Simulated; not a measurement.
Results of a calculation; reference values are marked as such.
The lawrencium ion Lr2+ inside a hard spherical wall (all orbitals vanish at R), configuration held at [Rn] 5f14 7s1 and not refilled when levels cross. Level of theory: scalar-relativistic Kohn-Sham, r2SCAN, spin-polarised, spherical densities, finite nucleus; open shells are filled with parallel spins first (spin-orbit coupling, left out, can overturn this in heavy ions); meta-GGA in the generalised Kohn-Sham scheme; Fermi nuclear charge, rms radius 5.95 fm (estimated from 0.836 A^(1/3) + 0.57 fm) (a radial shooting solver on a logarithmic mesh with Libxc functionals). Eigenvalues in eV for spin up, with the zero of energy where the potential of the charges vanishes at infinity; a dash marks a level that is unbound or too diffuse for the functional's potential to be trusted. A positive occupied level is held by the wall or, in an anion where self-interaction has pushed it up, behind a barrier. The pressure on the wall is -dE/dV.

R (bohr),E (hartree),kinetic (hartree),e(6s),e(6p),e(5f),e(7s),"e(6d, empty)","e(7p, empty)",pressure (GPa)
free,-37495.9036,46614.408,-88.688,-47.144,-28.563,-18.721,-15.590,-11.538,0
20,-37495.9036,46614.408,-88.688,-47.144,-28.563,-18.721,-15.590,-11.538,< 0.0001
8,-37495.9034,46614.413,-88.675,-47.132,-28.550,-18.708,-15.577,-11.423,0.0184
7,-37495.9020,46614.430,-88.628,-47.087,-28.503,-18.649,-15.527,-11.127,0.137
6,-37495.8947,46614.500,-88.462,-46.932,-28.340,-18.382,-15.334,-10.175,0.935
2,-37482.6227,46676.540,-48.802,2.101,14.773,136.98,62.372,201.31,20900
1.5,-37437.4879,46854.432,42.161,124.25,90.343,433.93,224.49,547.49,198000

Time and hardware: 7 timed runs behind this took 0.28 to 0.4 s of wall time each (median 0.33 s), on one thread (processor not recorded).
